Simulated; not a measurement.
An input meant for Sr8O8 (started as a model of: 1x4x4 SrO rock-salt block) (charge 0, singlet).

```yaml
crystal:
  periodic: [false, false, false]
  atoms:
    - {symbol: Sr, position_ang: [0.208896, -3.322708, -3.281039]}
    - {symbol: O, position_ang: [-0.262993, -3.391715, -1.139373]}
    - {symbol: Sr, position_ang: [0.637436, -3.419100, 1.107892]}
    - {symbol: O, position_ang: [-0.028807, -3.270559, 3.234546]}
    - {symbol: O, position_ang: [-0.214650, -1.168970, -3.328349]}
    - {symbol: Sr, position_ang: [-1.029572, -1.072904, -1.029718]}
    - {symbol: O, position_ang: [0.065242, -1.123314, 1.092649]}
    - {symbol: Sr, position_ang: [-0.609819, -1.117696, 3.362110]}
    - {symbol: Sr, position_ang: [0.592911, 1.122901, -3.354954]}
    - {symbol: O, position_ang: [-0.083708, 1.121681, -1.088938]}
    - {symbol: Sr, position_ang: [1.020760, 1.066092, 1.030488]}
    - {symbol: O, position_ang: [0.205085, 1.167332, 3.326330]}
    - {symbol: O, position_ang: [0.037309, 3.285992, -3.213166]}
    - {symbol: Sr, position_ang: [-0.645115, 3.425012, -1.093862]}
    - {symbol: O, position_ang: [0.269065, 3.388717, 1.143756]}
    - {symbol: Sr, position_ang: [-0.209140, 3.323338, 3.283029]}
basis:
  gaussian: {orbitals: def2-mTZVP}
hamiltonian: {xc: {name: M06-2X}, pseudopotentials: {relativity: scalar}}
scf: {lower_state_search: off}
```

```sh
$ dft run in.yaml --threads 4 --pin off --events-out ev --progress --plain --max-ram 6963MiB
```

Shortened log:

```
Error: YAML parse error: error: line 22 column 19: hamiltonian.xc: no functional is named "M06-2X"; the names, which are not case-sensitive, are SVWN5, SPW92, PBE, PBE0, PBEsol, revPBE, revPBE0, RPBE, rPW86-PBE, HSE06, wPBEh, LC-wPBE, HISS, HF, BLYP, B3LYP, B3LYP5, BHLYP, CAM-B3LYP, r2SCAN, r2SCANh, r2SCAN0, r2SCAN50, B97, wB97, wB97X, wB97X-V, B97M-V, wB97M-V, B2PLYP, B2GP-PLYP, PBE0-DH, PBE-QIDH
20 | basis:
21 |   gaussian: {orbitals: def2-mTZVP}
22 | hamiltonian: {xc: {name: M06-2X}, pseudopotentials: {relativity: scalar}}
23 | scf: {lower_state_search: off}
```

(1) What is wrong with this run?

Answers

(1) The method's name isn't one that the program takes here. The input was rejected before any iteration.

Run time: the run behind this (16 atoms in its input) lasted 0.05 s of wall time on 4 threads of Arm Neoverse V1. The host was shared, and the program was a development build.
